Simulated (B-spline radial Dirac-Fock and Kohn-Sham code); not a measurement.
# Binding energies of Rn⁶⁵⁺

System: the Rn⁶⁵⁺ ion, [Ar] 3d3; nuclear rms radius 5.6915 fm (A = 222).

Input of the calculation (task.json; shells as n, l, electrons):

```json
{"items": [{
  "Z": 86,
  "q": 65,
  "cfg": [[1, 0, 2], [2, 0, 2], [2, 1, 6], [3, 0, 2], [3, 1, 6], [3, 2, 3]],
  "A": 222,
  "rrms": 5.6915,
  "do": ["binding"]
}]}
```

Command: `python xray_run.py task.json out`

These are calculated numbers from a B-spline atomic structure program; the model is Dirac-Fock (average of configuration) total-energy differences with a finite nucleus, the Breit interaction including its frequency dependence, and self-energy and vacuum-polarisation corrections. Correlation energy is missing from these numbers. Energies are counted from the vacuum level.

All terms are in eV, carry their sign (relaxation lowers the binding energy) and add up to the binding energy; ⟨r⟩ is the mean radius of the orbital in the initial state.

| subshell | −ε (Koopmans) | relaxation | Breit | QED | binding energy | ⟨r⟩ (bohr) |
| --- | --- | --- | --- | --- | --- | --- |
| 1s | 104047.5 | -43.72 | -381.61 | -202.11 | 103420.1 | 0.015 |
| 2s | 23019.6 | -11.98 | -46.45 | -32.62 | 22928.6 | 0.062 |
| 2p1/2 | 22337.4 | -15.55 | -74.54 | -1.80 | 22245.5 | 0.051 |
| 2p3/2 | 19546.4 | -12.34 | -41.26 | -4.14 | 19488.7 | 0.060 |
| 3s | 8815.3 | -1.66 | -10.86 | -8.56 | 8794.2 | 0.155 |
| 3p1/2 | 8529.8 | -2.10 | -17.63 | -0.83 | 8509.3 | 0.145 |
| 3p3/2 | 7816.3 | -1.60 | -9.63 | -1.34 | 7803.7 | 0.160 |
| 3d | 7370.3 | -2.21 | -5.80 | 0.19 | ? | 0.141 |

Question: Which binding energy belongs in the row of 3d?

Answer: 7362.5 eV, the sum of the terms in that row (to rounding).

For the deepest level, K (1s), the Breit terms make up -0.369 % of the binding energy, QED -0.195 % and orbital relaxation -0.042 %.

Spin-orbit splittings: 2p 2756.8 eV, 3p 705.6 eV.

Going to the tabulated ground configuration of the next ion removes an electron from M4,5 (3d), computed at 7362.5 eV. NIST lists 7450 ± 30 eV as the ionisation energy of this species (theoretical), +87.54 eV from the computed value. Where a p, d or f shell is open in either ion the computed value averages over both j values and all terms, while the table refers to the lowest levels; that difference holds spin-orbit splitting (largest in heavy or highly charged ions), term energies where several electrons share open shells, and correlation, and it can reach 10 % or more.
